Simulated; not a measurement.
Reaction (substitution at a C–C bond): `CC(=S)C(C)F` + `O[SiH2]O` → `CC(=S)O[SiH2]O` + `CCF`

Isolated molecules relaxed with PBE0-D4/def2-TZVP; ΔE leaves out vibrations. CCSD(T)/CBS adds triple-zeta CCSD(T) − MP2 to the extrapolated MP2 energy (def2 sets, frozen cores). Functionals use def2-TZVPP. B3LYP here is the variant with VWN-RPA as its local correlation; programs differ in this. Each species was taken in one conformer, which may not be the lowest.

Task: Is it downhill or uphill in electronic energy at CCSD(T)/CBS, and by how much? (Estimate.)

Result: the program gave: Uphill: ΔE = +25.8 kJ/mol.

Task: What do these levels give: PBE-D4, r2SCAN-D4, B3LYP-D4, ωB97X-V, B2PLYP, PBE, PBE0, MP2/def2-TZVPP, MP2/def2-QZVPP, HF/CBS(def2), MP2/CBS(def2), CCSD/CBS(def2)? (Estimate.)

Result: Computed: PBE-D4 11.2, r2SCAN-D4 13.6, B3LYP-D4 10.0, ωB97X-V 15.7, B2PLYP 15.8, PBE 11.0, PBE0 14.0, MP2/def2-TZVPP 27.5, MP2/def2-QZVPP 28.4, HF/CBS(def2) 9.3, MP2/CBS(def2) 29.4, CCSD/CBS(def2) 25.4 kJ/mol.

Largest T1 diagnostic among the species: 0.015.

In def2-TZVPP, CCSD(T) changes the Hartree–Fock value by +13.9 kJ/mol (the triples alone add +0.5 kJ/mol) and MP2 changes it by +17.4 kJ/mol.

Wall times of runs on species here: PBE0-D4/def2-TZVP vibrational analysis (2 runs), 27 to 30 s each. They ran on 2 to 4 threads of Arm Neoverse V1 (where recorded). Some shared hosts; development build.
